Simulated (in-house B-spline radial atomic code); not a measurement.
The outermost shell (largest non-relativistic mean radius) with and without relativity; Dirac values are averaged over j. Computed with a B-spline radial code for spherical atoms: non-relativistic Hartree-Fock and Dirac-Hartree-Fock, averages of the configuration (point nuclei without relativity, finite nuclei with it).

For ions that NIST doesn't list, the configuration is carried over from the isoelectronic series.

```
 ion           configuration  outermost shell  radius non-relativistic (bohr)  radius Dirac (bohr)  radius change (%)  level non-relativistic (eV)  level Dirac (eV)  spin-orbit splitting (eV)
Ti4+            [Ne] 3s2 3p6               3p                          1.0334               1.0316           -0.17586                      -99.343           -99.421                    0.77194
Co4+                [Ar] 3d5                ?                               ?                    ?                  ?                            ?                 ?                          ?
Rh4+                [Kr] 4d5               4d                          1.2962               1.3052            0.69613                      -62.916           -62.191                    0.52466
Pr4+                [Xe] 4f1               5p                          1.6427               1.6179            -1.5077                      -66.871           -67.655                     3.6836
Pm4+                [Xe] 4f3                ?                               ?                    ?                  ?                            ?                 ?                          ?
Ho4+                [Xe] 4f9               5p                          1.4509               1.4115            -2.7142                      -75.672           -77.672                     6.3363
 W4+           [Xe] 4f14 5d2               5d                          1.6418               1.6654             1.4414                      -50.865           -49.529                    0.91663
Re4+           [Xe] 4f14 5d3               5d                          1.5748               1.5964             1.3711                      -53.439           -52.042                     1.0974
Th4+  [Xe] 4f14 5d10 6s2 6p6                ?                               ?                    ?                  ?                            ?                 ?                          ?
Cn4+       [Rn] 5f14 6d6 7s2               7s                          2.5322               2.0629            -18.534                      -42.754           -54.095                          -
Ts4+  [Rn] 5f14 6d10 7s2 7p1               7p                          2.5326               2.3336            -7.8598                      -41.475           -44.878                     12.135
```

(1) Fill in the row of Co4+.

(2) Fill in the row of Pm4+.

(3) Fill in the row of Th4+.

Answers

(1) outermost shell: 3d; radius non-relativistic (bohr): 0.86909; radius Dirac (bohr): 0.872; radius change (%): 0.33485; level non-relativistic (eV): -78.240; level Dirac (eV): -77.812; spin-orbit splitting (eV): 0.23933.

(2) outermost shell: 5p; radius non-relativistic (bohr): 1.5873; radius Dirac (bohr): 1.5585; radius change (%): -1.8098; level non-relativistic (eV): -69.223; level Dirac (eV): -70.287; spin-orbit splitting (eV): 4.2585.

(3) outermost shell: 6p; radius non-relativistic (bohr): 1.8769; radius Dirac (bohr): 1.8076; radius change (%): -3.6923; level non-relativistic (eV): -59.266; level Dirac (eV): -61.178; spin-orbit splitting (eV): 9.0892.

Timing: 22 timed runs behind this took 0.04 to 2.3 s of wall time each (median 0.51 s), on one thread (processor not recorded).
